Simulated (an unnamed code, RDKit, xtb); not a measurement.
System: 1-methylselanylbutane, C5H12Se, net charge 0, singlet state. SMILES: CCCC[Se]C

Atoms: C1, C2, C3, C4, Se5, C6, H7, H8, H9, H10, H11, H12, H13, H14, H15, H16, H17, H18. Bonds: C1-C2, C1-H7, C1-H8, C1-H9, C2-C3, C2-H10, C2-H11, C3-C4, C3-H12, C3-H13, C4-Se5, C4-H14, C4-H15, Se5-C6, C6-H16, C6-H17, C6-H18.

Optimised bond lengths (Å) and angles (degrees) at several levels: UFF with RDKit; GFN1-xTB with xtb; B3LYP-D3(BJ)/def2-TZVP with the unnamed code.

| coordinate | UFF | GFN1-xTB | B3LYP-D3(BJ)/def2-TZVP |
|---|---|---|---|
| C1-C2 | 1.526 | 1.528 | 1.526 |
| C1-H7 | 1.110 | 1.091 | 1.091 |
| C1-H8 | 1.111 | 1.091 | 1.093 |
| C2-C3 | 1.533 | 1.534 | 1.529 |
| C2-H10 | 1.112 | 1.095 | 1.095 |
| C3-C4 | 1.527 | 1.521 | 1.521 |
| C3-H12 | 1.112 | 1.095 | 1.094 |
| C4-Se5 | 1.951 | 1.957 | 1.973 |
| C2-C1-H7 | 109.6 | 110.2 | 111.4 |
| C2-C1-H8 | 110.3 | 110.5 | 111.1 |
| H7-C1-H8 | 108.6 | 108.5 | 107.8 |
| H8-C1-H9 | 109.3 | 108.5 | 107.6 |
| C1-C2-C3 | 111.2 | 111.5 | 112.7 |
